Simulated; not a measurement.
Am, 95 electrons, occupied as [Rn] 5f7 6d1 7s1 (not the ground configuration). Method: Dirac Kohn-Sham, PBEsol, spin-unpolarised, spherical densities, point nucleus; open shells fill j = l - 1/2 first; computed with a radial shooting solver on a logarithmic mesh with Libxc functionals.

Normalised radial functions P(r) = r R(r) (large component), r in bohr:

| r | 6p1/2 | 5f7/2 |
|---|---|---|
| 0.00102 | 0.0132 | 0.0000 |
| 0.001416 | 0.0177 | 0.0000 |
| 0.001965 | 0.0240 | 0.0000 |
| 0.002728 | 0.0329 | 0.0000 |
| 0.003787 | 0.0455 | 0.0000 |
| 0.005215 | 0.0627 | 0.0000 |
| 0.007239 | 0.0866 | 0.0000 |
| 0.01005 | 0.1167 | 0.0001 |
| 0.01395 | 0.1499 | 0.0004 |
| 0.01937 | 0.1756 | 0.0014 |
| 0.02688 | 0.1727 | 0.0042 |
| 0.03732 | 0.1119 | 0.0123 |
| 0.05181 | -0.0222 | 0.0333 |
| 0.07192 | -0.1853 | 0.0813 |
| 0.09984 | -0.2419 | 0.1732 |
| 0.1386 | -0.0559 | 0.3089 |
| 0.1924 | 0.2633 | 0.4314 |
| 0.2649 | 0.3044 | 0.4169 |
| 0.3678 | -0.1274 | 0.1521 |
| 0.5106 | -0.5052 | -0.3174 |
| 0.7088 | -0.1724 | -0.7467 |
| 0.9839 | 0.5869 | -0.8960 |
| 1.366 | 0.9492 | -0.7666 |
| 1.896 | 0.7188 | -0.5241 |
| 2.632 | 0.3188 | -0.3059 |
| 3.654 | 0.0826 | -0.1611 |
| 5.072 | 0.0113 | -0.0784 |
| 7.041 | 0.0007 | -0.0334 |
| 9.775 | 0.0000 | -0.0119 |
| 13.57 | 0.0000 | -0.0032 |

6p1/2: eigenvalue -30.168 eV, 4 radial nodes at r = 0.0495, 0.147, 0.341, 0.766 bohr, <r> = 1.56 bohr, 90 % of the charge inside 2.26 bohr. 5f7/2: eigenvalue -1.044 eV, 1 radial node at r = 0.413 bohr, <r> = 1.45 bohr, 90 % of the charge inside 2.44 bohr.

Time and hardware: the calculation behind this needed 0.37 s of wall time on one thread (processor not recorded).
